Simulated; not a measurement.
Two spin states of each member, SiXY, Y = fluoro. All species are isolated molecules in the gas phase. One relaxed conformer stands for each species; it need not be the lowest. Strings in code marks are SMILES.

Quantity: adiabatic spin-state energy, in kcal/mol. Some species have an unstable restricted or a spin-contaminated DFT solution; their geometries come from it and their DFT energies are left out. For a triplet the (2e,2o) space is a single restricted open-shell determinant. Coupled cluster starts from unrestricted HF for open shells and from restricted HF for singlets.

A: `F[Si][AlH2]`: multiplicity 3 minus multiplicity 1
B: `C#C[Si]F`: multiplicity 3 minus multiplicity 1
C: `F[Si]S`: multiplicity 3 minus multiplicity 1

Problem. Rank these by adiabatic spin-state energy (lowest first), as frozen-core fic-MRCISD+Q@CASSCF(2e,2o)/cc-pVTZ // PBE0-D3(BJ)/def2-TZVP gives it.

Solution. A (7.41 kcal/mol), B (46.5 kcal/mol), C (52.5 kcal/mol)
